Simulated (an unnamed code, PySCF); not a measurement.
Constitutional and geometric isomers with formula H6OSi3. Isolated molecules, 0 K electronic values unless said otherwise. One relaxed conformer stands for each flexible species; it need not be the lowest. Strings in code marks are SMILES.

Quantity: vertical ionisation energy (energy after one electron is removed minus that of the parent at the parent's geometry), in eV. The restricted reference of `[SiH2]=[SiH]O[SiH3]`, `O[Si](=[SiH2])[SiH3]`, `O/[SiH]=[SiH]/[SiH3]`, `O/[SiH]=[SiH]\[SiH3]` and `O[SiH2][SiH]=[SiH2]` is unstable towards unrestricted orbitals.

Level 1: frozen-core MP2/cc-pVTZ // r2SCAN-D4/def2-TZVP (unnamed code)
Level 2: B3LYP/6-31G* // r2SCAN-D4/def2-TZVP (PySCF)
Level 3: minus the HOMO energy of B3LYP/6-31G* // r2SCAN-D4/def2-TZVP (PySCF)
Level 4: minus the HOMO energy of PBE-D3(BJ)/def2-TZVP // r2SCAN-D4/def2-TZVP (PySCF)

```tsv
species	level 1	level 2	level 3	level 4
`O=[SiH][SiH2][SiH3]` (O–Si–Si–Si torsion 8°)	10.32	9.44	7.23	6.30
`O1[SiH2][SiH2][SiH2]1`	9.38	9.29	7.13	6.37
`O/[SiH]=[SiH]/[SiH3]` (H–O–Si–Si torsion 22°)	7.94	7.83	5.80	5.29
`O[SiH2][SiH]=[SiH2]` (H–O–Si–Si torsion 169°, O–Si–Si–Si torsion -23°)	7.77	7.68	5.60	5.14
`[SiH2]=[SiH]O[SiH3]` (Si–Si–O–Si torsion 24°)	7.86	7.82	5.70	5.19
`O/[SiH]=[SiH]\[SiH3]` (H–O–Si–Si torsion 156°)	7.82	7.70	5.67	5.18
`[SiH3][Si@@H]1O[SiH2]1`	8.84	8.75	6.55	5.83
`O[Si](=[SiH2])[SiH3]` (H–O–Si–Si torsion 29°)	7.66	7.58	5.55	5.06
```
